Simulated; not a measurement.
Species: the nobelium ion No2+. Configuration: [Rn] 5f13.5 6d0.5 (fractional occupations, a model configuration).

Method: scalar-relativistic Kohn-Sham, BLYP, spin-unpolarised, spherical densities, finite nucleus; Fermi nuclear charge, rms radius 5.9 fm (estimated from 0.836 A^(1/3) + 0.57 fm); computed with a radial shooting solver on a logarithmic mesh with Libxc functionals.

Energy parts (Ry):
part                        energy
total                  -73084.3527
kinetic                 90316.9308
electron-nucleus      -188941.4645
Hartree                 26684.9804
exchange-correlation    -1144.7994

Orbitals (lengths in bohr, moments of r in powers of bohr; r(max) is where P^2 peaks):
orbital  occ.  eigenvalue (Ry)    r(max)      <r>
1s          2        -11022.40  0.006633  0.01161
2s          2        -2148.595   0.04084  0.04870
2p          6        -1710.812   0.03612  0.04691
3s          2        -560.4758    0.1166   0.1261
3p          6        -441.7150    0.1221   0.1329
3d         10        -354.7147    0.1004   0.1216
4s          2        -151.7036    0.2584   0.2703
4p          6        -113.0873    0.2815   0.2959
4d         10        -79.93296    0.2840   0.3057
4f         14        -46.83445    0.2420   0.2945
5s          2        -36.02096    0.5235   0.5454
5p          6        -23.55050    0.5883   0.6209
5d         10        -12.08592    0.6541   0.7153
6s          2         -5.94686     1.094    1.200
6p          6         -3.10918     1.344    1.539
5f       13.5         -1.70821    0.7826    1.031
6d        0.5         -1.01718     2.046    2.586

The highest occupied level is 6d at -13.839 eV. The density falls to 0.001 e/bohr^3 at r = 3.62 bohr. The electron density at the nucleus is 1.637e+07 e/bohr^3 (large components only). Summed over all electrons, <r^2> = 53.45 bohr^2, which gives a Langevin (diamagnetic) susceptibility term of -42.3 x 10^-6 cm^3/mol.

Time and hardware: the calculation behind this took 0.17 s of wall time on one thread (processor not recorded).
